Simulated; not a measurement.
Results of a calculation; reference values are marked as such.
Species: the neodymium ion Nd2+. Configuration: [Xe] 4f3.75 5d0.25 (fractional occupations, a model configuration). Code: a radial shooting solver on a logarithmic mesh with Libxc functionals. Model: Dirac Kohn-Sham, BLYP, spin-unpolarised, spherical densities, finite nucleus; open shells fill j = l - 1/2 first; Fermi nuclear charge, rms radius 4.9123 fm.

Unscreened Slater integrals over Kohn-Sham orbitals (hartree). Large and small components are both included. Empty in this configuration: 4f7/2.

integral            value
F0(5d3/2,5d3/2)   0.35014
F2(5d3/2,5d3/2)   0.18148
F0(5d3/2,4f5/2)   0.44283
F2(5d3/2,4f5/2)   0.12080
G1(5d3/2,4f5/2)  0.072650
G3(5d3/2,4f5/2)  0.053696
F0(5d3/2,5p3/2)   0.40857
F2(5d3/2,5p3/2)   0.19422
G1(5d3/2,5p3/2)   0.22652
G3(5d3/2,5p3/2)   0.13909
F0(5d3/2,5p1/2)   0.41413
G1(5d3/2,5p1/2)   0.21305
F0(5d3/2,4f7/2)   0.44201
F2(5d3/2,4f7/2)   0.12202
G3(5d3/2,4f7/2)  0.054961
G5(5d3/2,4f7/2)  0.040572
F0(4f5/2,4f5/2)   0.89354
F2(4f5/2,4f5/2)   0.40873
F4(4f5/2,4f5/2)   0.25341
F0(4f5/2,5p3/2)   0.60847
F2(4f5/2,5p3/2)   0.22259
G2(4f5/2,5p3/2)   0.13098
G4(4f5/2,5p3/2)  0.097993
F0(4f5/2,5p1/2)   0.63332
G2(4f5/2,5p1/2)   0.14638
F0(4f5/2,4f7/2)   0.88768
F2(4f5/2,4f7/2)   0.40567
F4(4f5/2,4f7/2)   0.25144
G2(4f5/2,4f7/2)   0.40504
G4(4f5/2,4f7/2)   0.25107
G6(4f5/2,4f7/2)   0.17978
F0(5p3/2,5p3/2)   0.51893
F2(5p3/2,5p3/2)   0.27929
F0(5p3/2,5p1/2)   0.53196
G2(5p3/2,5p1/2)   0.28412
F0(5p3/2,4f7/2)   0.60654
F2(5p3/2,4f7/2)   0.22357
G2(5p3/2,4f7/2)   0.13307
G4(5p3/2,4f7/2)  0.099294
F0(5p1/2,5p1/2)   0.54635
F0(5p1/2,4f7/2)   0.63116
G4(5p1/2,4f7/2)   0.10993
F0(4f7/2,4f7/2)   0.88190
F2(4f7/2,4f7/2)   0.40269
F4(4f7/2,4f7/2)   0.24953
F6(4f7/2,4f7/2)   0.17865

Run time: the run behind this took 0.15 s of wall time on one thread of Arm Neoverse V2. The host was shared with other jobs, which can slow a run.
